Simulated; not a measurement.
Reactions of `CC1(Br)CO1`.

Program: an electronic-structure code. Geometries: PBE0-D4/def2-TZVP. ΔE: electronic, gas phase. CCSD(T)/CBS is the MP2 limit (def2-TZVPP, def2-QZVPP) plus CCSD(T) − MP2 in def2-TZVPP, frozen cores. This one scheme is used for every species. DFT in def2-TZVPP. Triplets are unrestricted, without spin–orbit coupling. For Br, Ge outer-core shells are correlated without core-valence functions, which leaves a few kJ/mol of doubt a bond. Scalar relativity is left out up to krypton. Each species was taken in one conformer, which may not be the lowest.

| reaction | PBE0-D4 (eV) | r2SCAN-D4 (eV) | HF/CBS(def2) (eV) | MP2/CBS(def2) (eV) | CCSD(T)/CBS(def2) (eV) |
| --- | --- | --- | --- | --- | --- |
| `CC1(Br)CO1` → `C/C(O)=C/Br` | -0.71 | -0.72 | -0.86 | -0.72 | -0.77 |
| `CC1(Br)CO1` → `BrC1CO1` + `[CH2]` (triplet) | 4.72 | 4.53 | 3.20 | 4.94 | 4.77 |
| `CC1(Br)CO1` → `C[C@H]1O[C@@H]1Br` | 0.01 | 0.02 | -0.02 | 0.05 | 0.03 |
| `CC1(Br)CO1` + H₂ → `BrC1CO1` + CH₄ | -0.48 | -0.46 | -0.68 | -0.38 | -0.44 |
| `CC1(Br)CO1` + `N[SiH2][GeH2][NH2]` → `C[SiH](N)[GeH2][NH2]` + `BrC1CO1` | -0.29 | -0.28 | -0.20 | -0.27 | -0.26 |

Largest T1 diagnostic: 0.011, for `[CH2]` (triplet).

Wall-clock times of runs on species here: CCSD(T)/def2-TZVPP single point (9 runs), 0.1 s to 4.5 min each. They ran on 2 to 4 threads of various AMD EPYC and Arm Neoverse processors (where recorded), plus one NVIDIA H100 GPU for one of the runs. Some shared hosts and GPUs; development build.
